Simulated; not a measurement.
C2H3ClFSi (`C=C[Si](F)Cl`) radical, relaxed with UKS PBE-D4/def2-SVP in the Gaussian-basis code of the program from a rough embedded geometry. The force threshold is 0.03 eV/Å; the program also tests the step.

The species carries charge 0 and has multiplicity 2.

Start:

```xyz
8

C    -0.431   -1.065    0.897
C     0.316   -0.298    0.114
Si   -0.184    0.769   -1.329
F     1.205    1.027   -2.118
Cl   -0.655    2.535   -0.386
H    -1.579   -1.084    0.740
H    -0.070   -1.626    1.726
H     1.398   -0.258    0.355
```

```json
{"step": "1", "energy (eV)": "-25216.2666", "largest force (eV/Å)": "2.674", "largest move (Å)": "0.000"}
{"step": "2", "energy (eV)": "-25216.4121", "largest force (eV/Å)": "1.432", "largest move (Å)": "0.196"}
{"step": "3", "energy (eV)": "-25216.4624", "largest force (eV/Å)": "0.917", "largest move (Å)": "0.079"}
{"step": "4", "energy (eV)": "-25216.4767", "largest force (eV/Å)": "0.342", "largest move (Å)": "0.037"}
{"step": "5", "energy (eV)": "-25216.4816", "largest force (eV/Å)": "0.074", "largest move (Å)": "0.025"}
{"step": "6", "energy (eV)": "-25216.4821", "largest force (eV/Å)": "0.077", "largest move (Å)": "0.024"}
{"step": "7", "energy (eV)": "-25216.4837", "largest force (eV/Å)": "0.044", "largest move (Å)": "0.033"}
{"step": "8", "energy (eV)": "-25216.4845", "largest force (eV/Å)": "0.029", "largest move (Å)": "0.024"}
{"step": "9", "energy (eV)": "-25216.4879", "largest force (eV/Å)": "0.287", "largest move (Å)": "0.199"}
{"step": "10", "energy (eV)": "-25216.4945", "largest force (eV/Å)": "0.202", "largest move (Å)": "0.023"}
{"step": "11", "energy (eV)": "-25216.5053", "largest force (eV/Å)": "0.280", "largest move (Å)": "0.139"}
{"step": "12", "energy (eV)": "-25216.5088", "largest force (eV/Å)": "0.468", "largest move (Å)": "0.195"}
{"step": "13", "energy (eV)": "-25216.5111", "largest force (eV/Å)": "0.617", "largest move (Å)": "0.176"}
{"step": "14", "energy (eV)": "-25216.5413", "largest force (eV/Å)": "0.501", "largest move (Å)": "0.083"}
{"step": "15", "energy (eV)": "-25216.5555", "largest force (eV/Å)": "0.099", "largest move (Å)": "0.095"}
{"step": "16", "energy (eV)": "-25216.5565", "largest force (eV/Å)": "0.055", "largest move (Å)": "0.028"}
{"step": "17", "energy (eV)": "-25216.5568", "largest force (eV/Å)": "0.039", "largest move (Å)": "0.018"}
{"step": "18", "energy (eV)": "-25216.5569", "largest force (eV/Å)": "0.018", "largest move (Å)": "0.009"}
```

End:

```xyz
8

C    -0.414   -0.834    0.979
C     0.448   -0.529   -0.014
Si    0.091    0.736   -1.340
F     1.452    1.610   -1.635
Cl   -1.406    2.037   -0.689
H    -1.365   -0.289    1.107
H    -0.195   -1.629    1.713
H     1.389   -1.102   -0.121
```

Run time 28 s (4 threads of an Intel Xeon Platinum 8488C on a shared host); peak host memory 0.19 GiB.
